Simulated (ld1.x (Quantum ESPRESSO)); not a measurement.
**Which change was made? (Np, RRKJ)**

neptunium (Np), norm-conserving RRKJ (Kleinman–Bylander form), made with ld1.x (Quantum ESPRESSO) 7.5 (LDA (PZ), fully relativistic). Core [Xe] 4f14 5d10, reference 5f4 6s2 6p6 6d0 7s0 7p0 (charge +3). Waves: 6p (bound): rc 2.70 bohr; 6d (bound, empty): rc 2.30 bohr; 5f (bound): rc 1.40 bohr; 6s (bound): rc 1.65 bohr. Local part: the s channel. Core correction: a·sin(br)/r model core, default radius (core density twice the valence density).

Open shells are filled in proportion to 2j + 1 (rel_dist='average').

Cutoffs, loose and tight: the cutoffs (Ry, on a coarse ladder) from which the occupation-weighted sum of valence levels, in a spherical-Bessel basis at the reference potential, stays within 10 and 1 mRy of its value at 400 Ry. They do not see the model core or the augmentation charge, which bear on the density cutoff. Test errors are all-electron minus pseudo excitation energies from the reference, over the configurations 5f4 6s2 6p6 6d1 7s2 7p0; 5f4 6s2 6p6 6d1 7s1 7p0; 5f4 6s2 6p6 6d1 7s0 7p0; 5f4 6s2 6p6 6d2 7s1 7p0; 5f4 6s2 6p6 6d2 7s0 7p0; 5f3 6s2 6p6 6d2 7s1 7p0; 5f3 6s2 6p6 6d0 7s0 7p0; variants that change the core or the reference have their own tests. The largest error is taken over the tests solved by every variant that gives reliable tests at all, those not shown here included: 5f3 6s2 6p6 6d0 7s0 7p0; 5f3 6s2 6p6 6d2 7s1 7p0; 5f4 6s2 6p6 6d1 7s0 7p0; 5f4 6s2 6p6 6d1 7s1 7p0; 5f4 6s2 6p6 6d2 7s0 7p0; 5f4 6s2 6p6 6d2 7s1 7p0.

The base gives: outcome: generated; bound ghosts: not determined; largest test error (meV): +122.

On the changes marked as counting shells twice: ld1.x takes every shell without a wave as core, so the model core holds the marked electrons as well and exchange and correlation see them twice. This cancels in the reference configuration, but the file is broken for other ones, and its errors say nothing about a proper core correction.

(1) After one change the result is: outcome: generated; bound ghosts: not determined; largest test error (meV): -571. Which change was it?
A. type TM; local potential the d channel
B. wave 6d (bound): rc 2.30 bohr becomes 6d (bound): rc 1.38 bohr
C. reference 5f4 6s2 6p6 6d1 7s1 7p0 (7s counted twice)

## Answers

(1) C. The others give: wave 6d (bound): rc 2.30 bohr becomes 6d (bound): rc 1.38 bohr → outcome: failed: compute_chi: n is too large | type TM; local potential the d channel → outcome: generated; bound ghosts: none; largest test error (meV): +337.

Timing: 4 timed runs behind this (1 unconverged or failed) lasted 0.25 to 4.6 s of wall time each, on one thread (processor not recorded).
